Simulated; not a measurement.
Species: neutral rutherfordium. Configuration: [Rn] 5f14 6d2 7s1 7p1 (not the ground configuration). Method: scalar-relativistic Kohn-Sham, PBE, spin-unpolarised, spherical densities, finite nucleus; Fermi nuclear charge, rms radius 5.95 fm (estimated from 0.836 A^(1/3) + 0.57 fm); computed with a radial shooting solver on a logarithmic mesh with Libxc functionals.

Normalised radial functions P(r) = r R(r), r in bohr:

r,5d,6p
0.003003,0.0009,0.0201
0.004202,0.0022,0.0329
0.005833,0.0052,0.0520
0.008162,0.0121,0.0805
0.01133,0.0271,0.1173
0.01586,0.0596,0.1590
0.02219,0.1240,0.1878
0.0308,0.2339,0.1724
0.0431,0.3968,0.0754
0.05983,0.5535,-0.0968
0.08372,0.5607,-0.2471
0.1162,0.2303,-0.1817
0.1626,-0.4170,0.1446
0.2258,-0.8208,0.3557
0.3159,-0.3369,0.0333
0.4386,0.7757,-0.4667
0.6137,1.4188,-0.3080
0.852,1.0791,0.4601
1.192,0.4379,0.9666
1.655,0.0987,0.8197
2.316,0.0102,0.3961
3.215,0.0004,0.1148
4.499,0.0000,0.0169
6.245,0.0000,0.0011
8.739,0.0000,0.0000
12.13,0.0000,0.0000
16.98,0.0000,0.0000

5d: eigenvalue -171.33 eV, 2 radial nodes at r = 0.132, 0.351 bohr, <r> = 0.688 bohr, 90 % of the charge inside 0.997 bohr. 6p: eigenvalue -35.232 eV, 4 radial nodes at r = 0.0504, 0.143, 0.322, 0.708 bohr, <r> = 1.46 bohr, 90 % of the charge inside 2.11 bohr.

Run time: the calculation behind this took 0.23 s (wall time) on one thread (processor not recorded).
